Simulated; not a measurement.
Results of a calculation; reference values are marked as such.
Exchange energies: the exact (Fock) value of the Kohn-Sham orbitals and density-functional approximations, in hartree. Species: Li+ [He]; Zr4+ [Kr]. Level of theory: non-relativistic Kohn-Sham, exchange-only B88, spin-polarised, spherical densities, point nucleus (a radial shooting solver on a logarithmic mesh with Libxc functionals). Every spin shell is full or empty, so the densities are truly spherical. Functionals are evaluated on that one density, not self-consistently.

functional,Li+,Zr4+
exact,-1.64007,-109.423
LDA,-1.4123,-103.53
B88,-1.6371,-109.44
PBE,-1.6180,-108.92
revPBE,-1.6421,-109.11
RPBE,-1.6462,-109.18
PW86,-1.6485,-109.34
OPTX,-1.6389,-110.46
SOGGA,-1.5420,-106.68
G96,-1.6428,-109.76
EV93,-1.7165,-109.27
APBE,-1.6442,-109.80
SCAN,-1.6464,-109.67
MS2,-1.6485,-108.88

Run times: of two timed runs behind this, the shorter took 0.11 s of wall time and the longer 0.26 s, on one thread (processor not recorded).
